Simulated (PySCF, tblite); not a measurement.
Isomers of C5H3FN2O, one GFN2-xTB conformer each. Single-point energies are computed at PBE0/pcSseg-1 (PySCF, gas phase, no added dispersion term), electronic only.

```json
{"SMILES": "O=Cc1cc(F)cnn1", "GFN2-xTB relative energy (kJ/mol)": "3.3"}
{"SMILES": "O=Cc1ccnnc1F", "GFN2-xTB relative energy (kJ/mol)": "0.0"}
```

Conformers: `[O:1]=[CH:2][c:3]1[cH:4][c:5]([F:6])[cH:7][n:8][n:9]1` with O1–C2–C3–C4 0°; `[O:1]=[CH:2][c:3]1[cH:4][cH:5][n:6][n:7][c:8]1[F:9]` with O1–C2–C3–C4 0°.

What does PBE0/pcSseg-1 give for the same structures?

```csv
SMILES,PBE0/pcSseg-1 E (Eh),PBE0/pcSseg-1 (kJ/mol),GFN2-xTB (kJ/mol),point group
O=Cc1ccnnc1F,-476.27819,0.0,0.0,Cs
O=Cc1cc(F)cnn1,-476.27603,5.7,3.3,Cs
```

Both levels put the same isomer lowest. Neighbours about 10 kJ/mol apart or less (O=Cc1ccnnc1F and O=Cc1cc(F)cnn1) can change places with a better method, another conformer or zero-point energy.

Which frontier levels, dipoles and rotational constants go with these structures?

| SMILES | HOMO (eV, PBE0/pcSseg-1) | LUMO (eV) | dipole (D) | A, B, C (MHz) |
| --- | --- | --- | --- | --- |
| O=Cc1ccnnc1F | -7.51 | -3.17 | 1.89 | 2743, 1574, 1000 |
| O=Cc1cc(F)cnn1 | -7.49 | -2.80 | 2.03 | 3133, 1292, 914.6 |

What happens when harmonic zero-point energies from GFN2-xTB frequencies are added?

```tsv
SMILES	ZPE (kJ/mol)	electronic (kJ/mol)	with ZPE (kJ/mol)
O=Cc1ccnnc1F	193.9	0.0	0.0
O=Cc1cc(F)cnn1	193.4	5.7	5.2
```

The zero-point energies span 0.5 kJ/mol. The order is unchanged.

Wall-clock times with 12 atoms in the input: PBE0/pcSseg-1 NMR shielding in PySCF (2 runs), 26 to 51 s each. They ran on one thread of Arm Neoverse V1 or Intel Xeon at 2.7 GHz. Each time covers all that its run computed. The hosts were shared with other jobs.
